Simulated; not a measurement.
All-electron atom: Yb VI in [Kr] 4d10 4f12 5s2 5p5.

All-electron calculation, scalar-relativistic Kohn-Sham, r2SCAN, spin-polarised, spherical densities, finite nucleus; open shells are filled with parallel spins first (spin-orbit coupling, left out, can overturn this in heavy ions); meta-GGA in the generalised Kohn-Sham scheme; Fermi nuclear charge, rms radius 5.3108 fm. Program: a radial shooting solver on a logarithmic mesh with Libxc functionals.

Energy parts (eV):
total: -382409.61
kinetic: 416683.63
electron-nucleus: -936558.93
Hartree: 145376.46
exchange-correlation: -7910.77

Orbitals (lengths in bohr, moments of r in powers of bohr; <r^-3> diverges for s and p1/2; r(max) is where P^2 peaks):
orbital  occ.  eigenvalue (eV)       <r^4>  <r^-3>   r(max)
1s up       1        -61386.65   7.566e-07       -  0.01237
1s down     1        -61386.50   7.566e-07       -  0.01237
2s up       1        -10486.59   0.0001162       -  0.07055
2s down     1        -10486.55   0.0001162       -  0.07055
2p up       3        -9248.250  0.00008935   15980  0.05756
2p down     3        -9248.146  0.00008935   15980  0.05756
3s up       1        -2432.050    0.004331       -   0.1992
3s down     1        -2430.702    0.004325       -   0.1992
3p up       3        -2056.917    0.004609    3494   0.1964
3p down     3        -2055.543    0.004601    3497   0.1964
3d up       5        -1599.425    0.003608   457.3   0.1605
3d down     5        -1598.347    0.003600   457.8   0.1604
4s up       1        -544.5692      0.1042       -   0.4550
4s down     1        -541.8103      0.1042       -   0.4550
4p up       3        -420.5749      0.1377   792.2   0.4758
4p down     3        -417.8600      0.1377   790.9   0.4759
4d up       5        -256.5340      0.2093   88.16   0.4902
4d down     5        -253.8021      0.2092   88.01   0.4903
4f up       7         -76.0817      0.8092   13.87   0.4773
4f down     5         -73.3320      0.8405   13.81   0.4779
5s up       1        -122.9829       3.147       -    1.046
5s down     1        -120.3188       3.213       -    1.049
5p up       3         -91.4790       5.352   121.0    1.173
5p down     2         -89.1925       5.542   118.2    1.178

The highest occupied level is 4f down at -73.332 eV. The electron density at the nucleus is 1.085e+06 e/bohr^3 (large components only). The spin density at the nucleus is 1.694 e/bohr^3 (1s -1.382, 2s 0.144, 3s -9.250, 4s 5.410, 5s 6.772).

The calculation behind this needed 0.22 s on one thread (processor not recorded).
